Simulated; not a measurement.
Program: an electronic-structure code.

Input file:

```yaml
crystal:
  lattice:
    - [0.0, 5.43, 5.43]
    - [5.43, 0.0, 5.43]
    - [5.43, 5.43, 0.0]
  atoms:
    - { symbol: Si, position: [-0.00703643, -0.00227411, -0.00250713] }
    - { symbol: Si, position: [0.12569157, 0.11810246, 0.11788041] }
    - { symbol: Si, position: [0.00139499, -0.01667288, 0.50045575] }
    - { symbol: Si, position: [0.1252941, 0.11738352, 0.62432433] }
    - { symbol: Si, position: [0.00137186, 0.50068887, -0.01687291] }
    - { symbol: Si, position: [0.12528234, 0.62455937, 0.11717116] }
    - { symbol: Si, position: [0.00067962, 0.49983799, 0.49962417] }
    - { symbol: Si, position: [0.12153654, 0.62058898, 0.62039409] }
    - { symbol: Si, position: [0.49882244, -0.00189406, -0.00214027] }
    - { symbol: Si, position: [0.62234407, 0.12166421, 0.12141017] }
    - { symbol: Si, position: [0.49846847, -0.00232966, 0.4920227] }
    - { symbol: Si, position: [0.61888282, 0.11799286, 0.62475874] }
    - { symbol: Si, position: [0.49845879, 0.49227634, -0.00257248] }
    - { symbol: Si, position: [0.61886919, 0.6250097, 0.11775714] }
    - { symbol: Si, position: [0.48423803, 0.500562, 0.50030572] }
    - { symbol: Si, position: [0.61822939, 0.62450253, 0.62425551] }
    - { symbol: Ti, position: [0.87168531, 0.37084179, 0.37062839] }
basis:
  ecutwfc: 420.0
kpoints:
  mp_grid: { grid: [2, 2, 2] }
hamiltonian:
  xc: pbe
  dispersion: d3bj
  pseudopotentials: { kind: paw, paw: { folder: soft_1 } }
scf:
  occupations: { method: gaussian, width: 0.05 }
  lower_state_search: "off"
  max_iter: 87
neb:
  images: 3
  f_tol: 0.05
  max_iterations: 8
  order_check: false
  spring: 50.0
  optimiser: fire
  final_atoms:
    - { symbol: Ti, position: [0.38618834, 0.37093341, 0.3716863] }
    - { symbol: Si, position: [0.63708804, 0.62083894, 0.62113184] }
    - { symbol: Si, position: [0.51478371, 0.50040381, 0.50132904] }
    - { symbol: Si, position: [0.63830553, 0.62469276, 0.11866835] }
    - { symbol: Si, position: [0.514733, 0.50055784, -0.01620299] }
    - { symbol: Si, position: [0.63826335, 0.1180593, 0.62542735] }
    - { symbol: Si, position: [0.51482231, -0.01667689, 0.50121287] }
    - { symbol: Si, position: [0.63829751, 0.11809559, 0.11862145] }
    - { symbol: Si, position: [0.50516166, -0.00201806, -0.00138182] }
    - { symbol: Si, position: [0.13308061, 0.62428045, 0.62503468] }
    - { symbol: Si, position: [-0.00064835, 0.49997482, 0.50050911] }
    - { symbol: Si, position: [0.13302318, 0.62441028, 0.1178619] }
    - { symbol: Si, position: [0.01191317, 0.49190847, -0.00176035] }
    - { symbol: Si, position: [0.13311109, 0.11745675, 0.62494591] }
    - { symbol: Si, position: [0.01186772, -0.00240734, 0.49275787] }
    - { symbol: Si, position: [0.13434112, 0.12149405, 0.12233949] }
    - { symbol: Si, position: [0.01190253, -0.00231588, -0.00182604] }
```

Command:

```bash
$ dft run input.yaml --threads 1 --pin off --max-ram 3072MiB --backend cpu --events-out ev --progress --plain --runs-dir out
```

Question: Does this input run?

Answer: The program refused the input.

```
Error: 2 input errors — fix all and re-run
  1. invalid value for `neb.final_atoms`: atom 0 is Ti but atom 0 of crystal.atoms is Si — the final endpoint must list the same atoms in the same order
  2. invalid value for `neb.final_atoms`: atom 16 is Si but atom 16 of crystal.atoms is Ti — the final endpoint must list the same atoms in the same order
```

Time and hardware: the PBE-D3(BJ) path search behind this (17 atoms in its input) lasted 0.03 s of wall time on one thread of Intel Xeon 6975P-C (Granite Rapids). The host was shared, so the time is rough. The program was a development build.
